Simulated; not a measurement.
```yaml
crystal:
  periodic: [false, false, false]
  atoms:
    - {symbol: Ni, position_ang: [-0.004137, 0.000118, -0.003750]}
    - {symbol: C, position_ang: [1.954324, 0.002231, -0.022823]}
    - {symbol: N, position_ang: [3.191774, 0.001409, -0.037793]}
    - {symbol: C, position_ang: [-0.005821, 1.897389, -0.001185]}
    - {symbol: N, position_ang: [-0.006915, 3.131617, 0.001452]}
    - {symbol: C, position_ang: [-0.004172, 4.610308, 0.000527]}
    - {symbol: H, position_ang: [-0.101486, 5.006963, 1.090990]}
    - {symbol: H, position_ang: [-0.901215, 5.011793, -0.623491]}
    - {symbol: H, position_ang: [0.989439, 5.009377, -0.456220]}
    - {symbol: C, position_ang: [-1.962526, -0.002570, 0.012255]}
    - {symbol: N, position_ang: [-3.200058, -0.003495, 0.015503]}
    - {symbol: C, position_ang: [-0.000254, -1.897031, -0.001305]}
    - {symbol: N, position_ang: [0.002774, -3.131256, 0.001225]}
    - {symbol: C, position_ang: [0.010813, -4.609909, 0.007551]}
    - {symbol: H, position_ang: [-0.048640, -5.010634, -1.084143]}
    - {symbol: H, position_ang: [-0.904512, -5.012929, 0.603361]}
    - {symbol: H, position_ang: [0.990602, -5.003392, 0.497824]}
basis:
  gaussian: {orbitals: STO-3G}
hamiltonian: {xc: {name: PBE0-DH}}
scf: {lower_state_search: full}
```

```sh
$ dft run in.yaml --threads 2 --pin off --events-out ev --progress --plain --max-ram 22528MiB --backend cpu
```

It prints (some lines left out):

```
Functional definition: PBE0-DH
937 factors; integrals over basis functions are off by at most 5.3e-4 eV
mean field evaluation 1: about -52096.1749 eV, gradient 2.8e2 eV
mean field evaluation 2: about -52096.3352 eV, gradient 2.8e2 eV
mean field evaluation 4: about -52459.9082 eV, gradient 1.9e2 eV
mean field evaluation 8: about -52459.9075 eV, gradient 1.9e2 eV
mean field evaluation 16: about -52670.2238 eV, gradient 8.3e0 eV
mean field evaluation 32: about -52671.2680 eV, gradient 4.7e-1 eV
mean field evaluation 64: about -52671.3300 eV, gradient 2.8e-1 eV
mean field evaluation 96: about -52328.4667 eV, gradient 3.4e2 eV
mean field evaluation 128: about -52671.2789 eV, gradient 2.0e0 eV
mean field evaluation 160: about -52663.8998 eV, gradient 5.0e1 eV
mean field -52671.36455245 eV, -1935.6369453695 hartree, gradient 4.1e-6 eV, S^2 0.000000; 5 other end points of the search recorded, 0 dependent functions left out; unrestricted orbitals would lower it
15 core orbitals not correlated: weight in the atoms' cores, before any rotation towards them, 1.000 or more for the frozen orbitals, at most 0.000 for the correlated occupied ones
reference -52671.36457383 eV, -1935.6369461552 hartree; 34, 34 occupied and 25, 25 virtual orbitals, 937 factors
second order -36.36800238 eV of doubles, -0.00000000 eV of singles
Total energy: -52675.91057413 eV, -1935.8040085847 hartree
```

Run time 26 s (2 threads of AMD EPYC 7R13 on a shared host).

Correlated methods freeze 15 core orbitals; core or outer-core shells of Ni are correlated, in sets that lack core-valence functions. The restricted singlet is unstable: a solution with broken spin symmetry lies lower.
